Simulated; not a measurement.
Calculated with an electronic-structure code (gas phase, PBE0-D4/def2-TZVP geometries, no zero-point term in ΔE). CBS: MP2 limit from def2 TZ/QZ plus the TZ coupled-cluster correction, frozen cores. This one scheme is used for every species. For Ge outer-core shells are correlated without core-valence functions, which leaves a few kJ/mol of doubt a bond. Scalar relativity is left out up to krypton. Each species was taken in one conformer, which may not be the lowest.

Reaction (redistribution): `C[CH2][GeH]` + `SBCl` → `[GeH2]` + `CCB(S)Cl`

```
      species  CCSD(T)/CBS(def2) energy (Eh)
`C[CH2][GeH]`                    -2155.77935
       `SBCl`                     -883.61129
     `[GeH2]`                    -2077.24753
   `CCB(S)Cl`                     -962.14888
```

Problem. Work out ΔE.

Solution. ΔE = (-2077.24753) + (-962.14888) − (-2155.77935) − (-883.61129) = -0.00577 Eh = -0.16 eV.

Largest T1 diagnostic among the species: 0.013.

From PBE to PBE0 (25 % exact exchange), in def2-TZVPP and without D4, ΔE moves by −0.04 eV. In def2-TZVPP, CCSD(T) changes the Hartree–Fock value by +0.04 eV (the triples alone add +0.01 eV) and MP2 changes it by +0.06 eV. Leaving LDA and LC-ωPBE aside and taking each functional with its dispersion term where it has one, the values, not all of them listed here, spread over 0.15 eV, from B97M-V to B2PLYP. LDA lies −0.08 eV from PBE without D4.

Wall-clock times of runs on species here (3 to 11 atoms): PBE0-D4/def2-TZVPP single point (4 runs), 0.55 to 3.6 s each; B97M-V/def2-TZVPP single point (4 runs), 1.7 to 11 s each; PBE0-D4/def2-TZVP relaxation (4 runs), 2.7 to 33 s each; PBE0-D4/def2-TZVP vibrational analysis (4 runs), 3 s to 2.8 min each. They ran on 2 to 4 threads of AMD EPYC 9R45 or Arm Neoverse V1 (where recorded). Some hosts were shared, and the program was a development build.
